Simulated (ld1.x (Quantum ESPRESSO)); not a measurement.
# BP86 ultrasoft dataset for Ni (Z = 28), scalar-relativistic all-electron reference.

The input file (ld1.x (Quantum ESPRESSO) 7.5):

```
&input
   title='Ni', zed=28., rel=1, dft='BP', iswitch=3,
   config='[Ar] 3d8 4s1.5 4p0.5',
   nld=3, rlderiv=3.40, eminld=-3.0, emaxld=5.0, deld=0.02
 /
 &inputp
   pseudotype=3, tm=.true., lloc=-1, rcloc=2.25,
   nlcc=.true., new_core_ps=.true., rcore=1.30,
   which_augfun='PSQ', rmatch_augfun_nc=.true.,
   file_pseudopw='Ni.UPF', file_wfcaegen='ae.wfc', file_wfcncgen='nc.wfc', file_beta='beta', file_chi='chi', file_wfcusgen='us.wfc'
 /
6
4S  1  0   1.50   0.00  1.60  1.85  0.0
4S  1  0   0.00   0.05  1.60  1.85  0.0
4P  2  1   0.50   0.00  2.25  3.15  0.0
4P  2  1   0.00   1.80  2.25  3.15  0.0
3D  3  2   8.00   0.00  1.35  1.55  0.0
3D  3  2   0.00   0.05  1.35  1.55  0.0
 &test
   configts(1)='3d8 4s1.5 4p0.5'
 /
```

Command:

```bash
ld1.x < Ni.in > Ni.out
```

Resulting log (shortened: banner, matrices, multipoles, cross overlaps and the repeated all-electron block are left out):

```
Program LD1 v.7.5
     --------------------------- All-electron run ----------------------------

     Ni
     scalar relativistic calculation

     atomic number is 28.00
     dft =BP   lsd =0 sic =0 latt =0  beta=0.20 tr2=1.0E-14
     Exchange-correlation= BP
                           (   1   1   1   1   0   0   0)
     mesh =1195 r(mesh) =  98.77016 a.u. xmin = -7.00 dx = 0.01250
     1 Ry =  13.60569312 eV, c = 137.03599908

     n l     nl                  e(Ry)          e(Ha)          e(eV)
     1 0     1S 1( 2.00)      -603.8655      -301.9328     -8216.0091
     2 0     2S 1( 2.00)       -72.2692       -36.1346      -983.2726
     2 1     2P 1( 6.00)       -62.1856       -31.0928      -846.0786
     3 0     3S 1( 2.00)        -8.2460        -4.1230      -112.1925
     3 1     3P 1( 6.00)        -5.3311        -2.6656       -72.5333
     3 2     3D 1( 8.00)        -0.7371        -0.3685       -10.0286
     4 0     4S 1( 1.50)        -0.4763        -0.2381        -6.4798
     4 1     4P 1( 0.50)        -0.1352        -0.0676        -1.8401

     final scf error:  6.5E-16 reached in  26 iterations

     Etot =   -3041.887672 Ry,   -1520.943836 Ha,  -41386.990187 eV

     Ekin =    3084.102047 Ry,    1542.051023 Ha,   41961.346009 eV
     Encl =   -7297.753771 Ry,   -3648.876885 Ha,  -99290.998290 eV
     Eh   =    1299.146446 Ry,     649.573223 Ha,   17675.787861 eV
     Exc  =    -127.382394 Ry,     -63.691197 Ha,   -1733.125767 eV

     normalization and overlap integrals

     s(1S/1S) =  1.000000  <r> =   0.0541  <r2> =    0.0039  r(max) =   0.0353
     s(2S/2S) =  1.000000  <r> =   0.2449  <r2> =    0.0708  r(max) =   0.2055
     s(2P/2P) =  1.000000  <r> =   0.2153  <r2> =    0.0569  r(max) =   0.1641
     s(3S/3S) =  1.000000  <r> =   0.7400  <r2> =    0.6328  r(max) =   0.6410
     s(3P/3P) =  1.000000  <r> =   0.7785  <r2> =    0.7161  r(max) =   0.6491
     s(3D/3D) =  1.000000  <r> =   1.0060  <r2> =    1.3685  r(max) =   0.6331
     s(4S/4S) =  1.000000  <r> =   2.7538  <r2> =    8.8529  r(max) =   2.2096
     s(4P/4P) =  1.000000  <r> =   4.1047  <r2> =   20.3403  r(max) =   3.0966

     ------------------------ End of All-electron run ------------------------

     --------------------- Generating US pseudopotential ---------------------

      Generating local potential from pseudized AE potential:
      Matching radius rcloc =   2.2500

      Local pseudo, rcloc= 2.266 Estimated cut-off energy=     4.72 Ry

      Computing core charge for nlcc:

       r > 1.31 : true rho core
      Core charge pseudized with two Bessel functions
      Integrated core pseudo-charge :   6.96
      Wfc-us  4S rcutus= 1.855  Estimated cut-off energy=    12.20 Ry
      Wfc-us  4S rcutus= 1.855  Estimated cut-off energy=    12.83 Ry
      Wfc-us  4P rcutus= 3.136  Estimated cut-off energy=     7.63 Ry
      Wfc-us  4P rcutus= 3.136  Estimated cut-off energy=    15.30 Ry
      Wfc-us  3D rcutus= 1.557  Estimated cut-off energy=    48.22 Ry
      Wfc-us  3D rcutus= 1.557  Estimated cut-off energy=    64.79 Ry

     Q pseudized with Bessel functions
     Expected ecutrho=     234.2237 due to l1=  2   l2=  2

     ------------------- End of pseudopotential generation -------------------

     Computing logarithmic derivative in   3.40098
     Computing logarithmic derivative in   3.40098
     Computing the partial wave expansion
     R is outside the sphere for l=    0 j= 0.00
     R is outside the sphere for l=    0 j= 0.00
     R is outside the sphere for l=    1 j= 0.00
     R is outside the sphere for l=    1 j= 0.00
     R is outside the sphere for l=    2 j= 0.00
     R is outside the sphere for l=    2 j= 0.00

     ---------------------- Testing the pseudopotential ----------------------

     Ni
     scalar relativistic calculation

     atomic number is 28.00   valence charge is 10.00
     dft =BP   lsd =0 sic =0 latt =0  beta=0.20 tr2=1.0E-14
     mesh =1195 r(mesh) =  98.77016 xmin = -7.00 dx = 0.01250

     n l     nl             e AE (Ry)        e PS (Ry)    De AE-PS (Ry)
     3 2     3D   1( 8.00)       -0.73709       -0.73709        0.00000
     1 0     4S   1( 1.50)       -0.47626       -0.47626        0.00000
     2 1     4P   1( 0.50)       -0.13524       -0.13524        0.00000

     eps = 2.7E-15  iter =  4

     Etot =   -3041.887672 Ry,   -1520.943836 Ha,  -41386.990187 eV
     Etotps =   -90.371388 Ry,     -45.185694 Ha,   -1229.565379 eV

     Ekin =      27.615819 Ry,      13.807910 Ha,     375.732359 eV
     Encl =    -158.501674 Ry,     -79.250837 Ha,   -2156.525142 eV
     Ehrt =      73.758615 Ry,      36.879308 Ha,    1003.537084 eV
     Ecxc =     -29.910426 Ry,     -14.955213 Ha,    -406.952072 eV
     (Ecc =     -11.925313 Ry,      -5.962657 Ha,    -162.252156 eV)
     Epseu=      -3.333723 Ry,      -1.666861 Ha,     -45.357608 eV

     ---------------------- End of pseudopotential test ----------------------
```

Generation and configuration tests took about 1.2 s on one core of a shared server CPU.

Transferability test of the new file with ld1.x, input:

```
&input
   title='Ni', zed=28., rel=1, dft='BP', iswitch=2,
   config='[Ar] 3d8 4s1.5 4p0.5'
 /
 &test
   file_pseudo='Ni.UPF', nconf=8,
   configts(1)='3d8 4s1.5 4p0.5',
   configts(2)='3d8 4s2 4p0',
   configts(3)='3d8 4s1 4p0',
   configts(4)='3d8 4s0 4p0',
   configts(5)='3d9 4s1 4p0',
   configts(6)='3d7 4s0 4p0',
   configts(7)='3d7 4s2 4p0',
   configts(8)='3d8 4s0 4p1'
 /
```

```bash
ld1.x < Ni.test.in > Ni.test.out
```

Pseudopotential blocks of its output, shortened (energy terms left out):

```
     ---------------------- Testing the pseudopotential ----------------------

     n l     nl             e AE (Ry)        e PS (Ry)    De AE-PS (Ry)
     3 2     3D   1( 8.00)       -0.73709       -0.73709        0.00000
     1 0     4S   1( 1.50)       -0.47626       -0.47626        0.00000
     2 1     4P   1( 0.50)       -0.13524       -0.13524        0.00000

     eps = 2.7E-15  iter =  4

     Etot =   -3041.887672 Ry,   -1520.943836 Ha,  -41386.990185 eV
     Etotps =   -90.371388 Ry,     -45.185694 Ha,   -1229.565379 eV

     ---------------------- End of pseudopotential test ----------------------

          ---------------------- Testing the pseudopotential ----------------------

     n l     nl             e AE (Ry)        e PS (Ry)    De AE-PS (Ry)
     3 2     3D   1( 8.00)       -0.66297       -0.66189       -0.00107
     1 0     4S   1( 2.00)       -0.42770       -0.42782        0.00013
     2 1     4P   1( 0.00)       -0.09680       -0.09679       -0.00001

     eps = 1.8E-15  iter =  8

     Etot =   -3042.055559 Ry,   -1521.027780 Ha,  -41389.274404 eV
     Etotps =   -90.539325 Ry,     -45.269662 Ha,   -1231.850266 eV
     dEtot_ae =      -0.167887 Ry
     dEtot_ps =      -0.167936 Ry,   Delta E=       0.000049 Ry

     ---------------------- End of pseudopotential test ----------------------

          ---------------------- Testing the pseudopotential ----------------------

     n l     nl             e AE (Ry)        e PS (Ry)    De AE-PS (Ry)
     3 2     3D   1( 8.00)       -1.32969       -1.32835       -0.00134
     1 0     4S   1( 1.00)       -0.98381       -0.98408        0.00028
     2 1     4P   1( 0.00)       -0.56546       -0.56615        0.00069

     eps = 5.3E-15  iter =  7

     Etot =   -3041.355953 Ry,   -1520.677977 Ha,  -41379.755776 eV
     Etotps =   -89.839466 Ry,     -44.919733 Ha,   -1222.328208 eV
     dEtot_ae =       0.531719 Ry
     dEtot_ps =       0.531922 Ry,   Delta E=      -0.000203 Ry

     ---------------------- End of pseudopotential test ----------------------

          ---------------------- Testing the pseudopotential ----------------------

     n l     nl             e AE (Ry)        e PS (Ry)    De AE-PS (Ry)
     3 2     3D   1( 8.00)       -2.09104       -2.08987       -0.00117
     1 0     4S   1( 0.00)       -1.57995       -1.58096        0.00101
     2 1     4P   1( 0.00)       -1.08375       -1.08645        0.00271

     eps = 3.5E-16  iter = 10

     Etot =   -3040.073842 Ry,   -1520.036921 Ha,  -41362.311771 eV
     Etotps =   -88.556708 Ry,     -44.278354 Ha,   -1204.875393 eV
     dEtot_ae =       1.813830 Ry
     dEtot_ps =       1.814681 Ry,   Delta E=      -0.000851 Ry

     ---------------------- End of pseudopotential test ----------------------
```

The test run then stopped with an error in chargeps: “negative rho”.
